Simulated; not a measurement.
Spin states of [HgCl]+ ([Cl][Hg+]). Each multiplicity (1, 3) was relaxed separately, from its own r2SCANh/def2-TZVP with def2 ECPs geometry; that of the singlet:

```xyz
2

Hg    -0.6335    -0.6667    -0.6350
Cl     0.6335     0.6667     0.6350
```

Charge 1. Energies are electronic, without zero-point terms. Only these multiplicities were tried. The multiplicity alone is fixed; the spatial state is the one that the search reached.

Results with frozen-core MP2/def2-TZVP with def2 ECPs (restricted for the singlet, unrestricted otherwise):

| state | ΔE (kcal/mol) | <S²> of the reference | point group | bonding | Hessian |
|---|---|---|---|---|---|
| singlet | 0.0 | 0.00 | C∞v | same bonds | minimum |
| triplet | 29.5 | 2.01 | C∞v | same bonds | minimum |

- singlet: Bonds (Å): Hg1–Cl2 2.216.
- triplet: Bond lengths (Å): Hg1–Cl2 2.708.

Spin–orbit coupling is left out, which matters for heavy atoms.
